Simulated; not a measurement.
Reaction (ligand exchange at a Ti–C bond): `C#[C][Ti]([OH])([OH])[OH]` + HCl → `[OH][Ti]([OH])([OH])[Cl]` + acetylene

Program: an electronic-structure code. Geometries: PBE0-D4/def2-TZVP. ΔE: electronic, gas phase. CBS: MP2 limit from def2 TZ/QZ plus the TZ coupled-cluster correction, frozen cores. This one scheme is used for every species. Functionals use def2-TZVPP. B3LYP here is the variant with VWN-RPA as its local correlation; programs differ in this. HSE06 is defined as in plane-wave codes. For Ti outer-core shells are correlated without core-valence functions, which leaves a few kJ/mol of doubt a bond. Scalar relativity is left out up to krypton. One conformer a species, not always the lowest.

```csv
level,ΔE (kJ/mol),difference from CCSD(T)/CBS
LDA (SPW92),-128.3,-5.9
PBE-D4,-125.0,-2.6
revPBE-D4,-122.9,-0.5
B3LYP-D4,-127.1,-4.7
ωB97X-V,-126.8,-4.4
B2PLYP,-128.1,-5.7
revPBE,-124.1,-1.7
B3LYP,-128.1,-5.7
r2SCANh,-131.5,-9.1
HSE06,-127.1,-4.7
CAM-B3LYP,-128.7,-6.3
RPA@PBE/def2-TZVPP,-111.5,10.9
HF/def2-SVP,-127.6,-5.2
CCSD/def2-SVP,-112.2,10.2
HF/def2-TZVPP,-128.8,-6.4
HF/def2-QZVPP,-129.5,-7.1
CCSD(T)/CBS,-122.4,0
```

Largest T1 diagnostic among the species: 0.024, so the coupled-cluster value is less sure than usual.

In def2-TZVPP, CCSD(T) changes the Hartree–Fock value by +11.1 kJ/mol (the triples alone add −0.4 kJ/mol) and MP2 changes it by +5.9 kJ/mol. Leaving LDA and LC-ωPBE aside and taking each functional with its dispersion term where it has one, the values, not all of them listed here, spread over 8.3 kJ/mol, from r2SCAN-D4 to revPBE-D4. At CCSD(T), def2-SVP lies +9.3 kJ/mol from the extrapolated value and def2-TZVPP +4.6 kJ/mol.

CCSD(T)/CBS has its own doubt, a few kJ/mol and more with outer-core shells, so smaller differences from it don't rank the levels.

Wall times of runs on species here (2 to 10 atoms): revPBE-D4/def2-TZVPP single point (4 runs), 0.2 to 2.4 s each on 2 to 8 threads; r2SCAN-D4/def2-TZVPP single point (4 runs), 0.6 to 6 s each on 2 to 8 threads; CCSD(T)/def2-QZVPP single point (2 runs), 0.95 to 10 s each on 2 threads; CCSD(T)/def2-TZVPP single point (4 runs), 0.25 s to 4.9 min each on 2 to 8 threads. The processor was Arm Neoverse V1 (where recorded). Some hosts were shared, and the program was a development build.
